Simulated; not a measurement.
Reactions of BFH₄OSSi (`FB(S)O[SiH3]`).

Computed with an electronic-structure code on PBE0-D4/def2-TZVP structures; ΔE is electronic, products minus reactants. CCSD(T)/CBS adds triple-zeta CCSD(T) − MP2 to the extrapolated MP2 energy (def2 sets, frozen cores). This one scheme is used for every species. Functionals use def2-TZVPP. Scalar relativity is left out up to krypton. Each species was taken in one conformer, which may not be the lowest.

```tsv
reaction	r2SCAN-D4 (kJ/mol)	HF/CBS(def2) (kJ/mol)
`FB(S)O[SiH3]` + HCl → `FB(Cl)O[SiH3]` + H₂S	-17	-28
`FB(S)O[SiH3]` + `O[CH2][ZnH]` → `OCB(F)S` + `[SiH3][O][ZnH]`	13	3
`FB(S)O[SiH3]` + `CNC` → `CN(C)B(F)S` + `O[SiH3]`	10	29
`FB(S)O[SiH3]` + H₂ → `FBO[SiH3]` + H₂S	48	13
`FB(S)O[SiH3]` + H–F → `FB(F)O[SiH3]` + H₂S	-81	-111
`FB(S)O[SiH3]` + H₂S → `[SiH3]OB(S)S` + H–F	79	106
`FB(S)O[SiH3]` → `OB(F)S[SiH3]`	28	50
`FB(S)O[SiH3]` → `F[SiH2]OBS`	-11	-15
`FB(S)O[SiH3]` + H₂O → `OB(F)O[SiH3]` + H₂S	-67	-91
`FB(S)O[SiH3]` + CH₃OH → `COB(F)S` + `O[SiH3]`	-2	2
```

(1) Give the CCSD(T)/CBS values in the same order. (Best estimate.)

Largest T1 diagnostic: 0.016, for `[SiH3][O][ZnH]`.

## Answers

(1) The program gave: -17, 9, 8, 38, -77, 71, 31, -17, -65, -1 kJ/mol.

Wall-clock times of runs on species here: PBE0-D4/def2-TZVP vibrational analysis (16 runs), 0.15 s to 4.2 min each. They ran on 2 to 4 threads of various AMD EPYC and Arm Neoverse processors (where recorded). Some shared hosts; development build.
